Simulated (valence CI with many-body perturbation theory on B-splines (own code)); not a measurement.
The numbers below are computed, except where a source is named.
# Rg78+: input, log and results

The program does CI of the valence electrons with many-body perturbation theory for a frozen closed Dirac-Fock core.

Command, and the settings that its task file holds:

```sh
python run_cv.py task.json out
```

```
atom Rg  Z=111  mass_number=282  rms_radius_fm=6.0522
core [Ar] 3d10
valence 4s2 4p3
avg = 1
basis = S
breit = 1
cap = 10000
capref = 1200
cscale = 1
de = 0.0
dress = 0
eps = 2e-08
extrap = 1
h = 0.27
hh = 1
l2 = 3
lcore = 6
maxit = 60
n2 = 5
natural = 1
nlev = 21
nno = [3, 3, 3, 2, 1]
nroot = 26
ns = 4
nsp = [3, 3, 2, 1, 0]
pt2 = 1
qed = 1
rpa = 1
s1 = 1
s2 = 1
s3 = 1
screen = 1
tol = 2e-05
whole = 1
```

Log. The first blocks belong to the next ion, which gives the ionisation energy. Fields: 2J, parity (1 odd), roots, reference size, generating configurations, candidates as configurations/state functions, variational space P, stored matrix elements, Davidson steps; e2 is the range of second-order energies in hartree. The first line gives the box (bohr), its intervals, the orbitals and the steps of their self-consistent field. Window is the range of levels sought, series limit the energy at which the first omitted orbital would enter, core excitation an estimate of the first excitation out of the core, left out the lowest levels not solved, and shifts from estimates the range by which levels moved from their first estimate, all in cm⁻¹.

```
rmax 1.5 intervals 54 orbitals 36 references ['4s2 4p3', '4s2 4p2 4d', '4s 4p4', '4s2 4p2 4f', '4s2 4p 4d2'] scf 3 t 1.7
2J=0 par=0 roots 2 ref 22 generators 5 cand 2465/3814 P 717/1000 nnz 0 it 0
2J=0 par=0 roots 2 ref 22 generators 7 cand 2463/4106 P 1173/1732 nnz 0 it 5
   second order: generators 10 cand 2940/5314 e2 -0.00001 -0.00000
reference levels 478, estimated 99, window 10966590 1/cm; series limit 23072408, core excitation 32060008
2J=3 par=1 roots 5 ref 38 generators 7 cand 6121/52408 P 929/3549 nnz 1.3e+06 it 5
2J=3 par=1 roots 5 ref 38 generators 21 cand 11158/116006 P 2065/9997 nnz 9e+06 it 7
   second order: generators 27 cand 11929/146253 e2 -0.00086 -0.00024
2J=3 par=0 roots 7 ref 72 generators 8 cand 6403/57109 P 907/3593 nnz 1.4e+06 it 5
2J=3 par=0 roots 7 ref 72 generators 22 cand 11834/129064 P 2052/9998 nnz 8.3e+06 it 10
   second order: generators 35 cand 12658/154259 e2 -0.00196 -0.00052
2J=5 par=0 roots 7 ref 80 generators 7 cand 6225/62268 P 821/3597 nnz 1.4e+06 it 5
2J=5 par=0 roots 7 ref 80 generators 24 cand 12769/173015 P 1930/10000 nnz 8.5e+06 it 8
   second order: generators 35 cand 12855/185412 e2 -0.00229 -0.00102
2J=5 par=1 roots 5 ref 39 generators 7 cand 6490/63031 P 821/3522 nnz 1.4e+06 it 5
2J=5 par=1 roots 5 ref 39 generators 17 cand 10269/133390 P 1931/10000 nnz 8.6e+06 it 5
   second order: generators 32 cand 14693/218736 e2 -0.00127 -0.00083
2J=7 par=1 roots 3 ref 31 generators 7 cand 6680/73071 P 826/3520 nnz 1.4e+06 it 4
2J=7 par=1 roots 3 ref 31 generators 12 cand 9498/135289 P 1766/9995 nnz 9.5e+06 it 6
   second order: generators 27 cand 13495/208538 e2 -0.00186 -0.00045
2J=1 par=1 roots 4 ref 23 generators 6 cand 5100/25950 P 1174/3532 nnz 1.1e+06 it 4
2J=1 par=1 roots 4 ref 23 generators 15 cand 8537/55306 P 2731/9994 nnz 8.1e+06 it 6
   second order: generators 26 cand 11193/81455 e2 -0.00011 -0.00008
2J=1 par=0 roots 5 ref 43 generators 8 cand 6918/38347 P 1197/3553 nnz 1.2e+06 it 4
2J=1 par=0 roots 5 ref 43 generators 18 cand 10145/65961 P 2721/9999 nnz 7.6e+06 it 5
   second order: generators 32 cand 10986/75746 e2 -0.00051 -0.00020
2J=7 par=0 roots 4 ref 65 generators 8 cand 7747/88212 P 760/3584 nnz 1.4e+06 it 5
2J=7 par=0 roots 4 ref 65 generators 16 cand 11246/161397 P 1701/10000 nnz 9.2e+06 it 6
   second order: generators 30 cand 12989/209918 e2 -0.00365 -0.00126
2J=9 par=0 roots 2 ref 43 generators 6 cand 6325/68512 P 866/3554 nnz 1.4e+06 it 4
2J=9 par=0 roots 2 ref 43 generators 11 cand 8851/107203 P 1851/9997 nnz 9.1e+06 it 5
   second order: generators 26 cand 11589/167974 e2 -0.00153 -0.00066
left out: unestimated 15823330, estimated 12498276, shifts from estimates -76 to 40
```

Task: What became of the run, and why?

Result: It gave no result: the setting left no core shell for the response of the core. The program said: "need at least one array to concatenate".

Cost: the calculation behind this lasted 32 s of wall time on one thread of Arm Neoverse N1. The host was shared, so the time is rough.
